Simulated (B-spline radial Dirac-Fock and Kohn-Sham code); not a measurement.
## L3 emission of At²⁺

System: the At²⁺ ion, configuration [Xe] 4f14 5d10 6s2 6p3.

Model: one-electron (LDA, Dirac) transition rates at Dirac-Fock energies. Program: a radial B-spline solver.

| line | multipole | energy (eV) | width (meV) | share (%) |
| --- | --- | --- | --- | --- |
| Lℓ | E1 | 9887.3 | 101 | 4.13 |
| L3-M2 | E2 | 10206.0 | 1.23 | 0.0501 |
| L3-M3 | E2 | 10791.0 | 1.11 | 0.0453 |
| Lα2 | E1 | 11303.7 | 193 | 7.86 |
| Lα1 | E1 | 11424.8 | 1700 | 69.2 |
| Lβ6 | E1 | 13161.5 | 25.5 | 1.04 |
| Lβ15 | E1 | 13675.8 | 36.6 | 1.49 |
| Lβ2 | E1 | 13703.3 | 332 | 13.5 |
| L3-N7 | E2 | 14007.7 | 1.95 | 0.0794 |
| Lβ7 | E1 | 14008.4 | 5.91 | 0.241 |
| L3-O4 | E1 | 14166.8 | 5.55 | 0.226 |
| Lβ5 | E1 | 14170.8 | 50.1 | 2.04 |
| L3-P1 | E1 | 14193.5 | 1.04 | 0.0426 |

The listed lines hold 100.0 % of the radiative rate. The radiative width is 2.45 eV in the length form and 2.49 eV in the velocity form; the two differ because the transition energies are not eigenvalue differences of the potential that gave the orbitals.

Values without a named source are computed, but for edge energies of neutral atoms, which are taken from tables.
